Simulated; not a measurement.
The numbers below are computed, except where a source is named.
Task: The radon ion Rn2+, 84 electrons, occupied as [Hg] 6p(up 2, down 2) (spins set by hand, not the high-spin state). Code: a radial shooting solver on a logarithmic mesh with Libxc functionals. Model: scalar-relativistic Kohn-Sham, PBE, spin-polarised, spherical densities, finite nucleus; Fermi nuclear charge, rms radius 5.6915 fm. Some entries of the table are withheld. Estimate them.

orbital  occ.  eigenvalue (eV)  <r^2> (bohr^2)
1s          2        -98572.06       0.0003153
2s          2        -17968.05             (1)
2p          6        -15246.02        0.004119
3s          2        -4422.017         0.03048
3p          6        -3651.881         0.03196
3d         10        -2912.211         0.02651
4s          2              (2)          0.1435
4p          6        -817.1229          0.1654
4d         10        -539.4050          0.1832
4f         14        -236.7282             (3)
5s          2        -221.3671          0.6612
5p          6        -147.7101          0.8512
5d         10              (4)           1.315
6s          2         -40.4994           3.650
6p          4         -24.9586             (5)

Result: 
(1) 2s <r^2> (bohr^2): 0.004753
(2) 4s eigenvalue (eV): -1069.406
(3) 4f <r^2> (bohr^2): 0.1962
(4) 5d eigenvalue (eV): -66.0808
(5) 6p <r^2> (bohr^2): 5.665

The calculation behind this took 0.28 s of wall time on one thread of Arm Neoverse V2. The host was shared with other jobs.
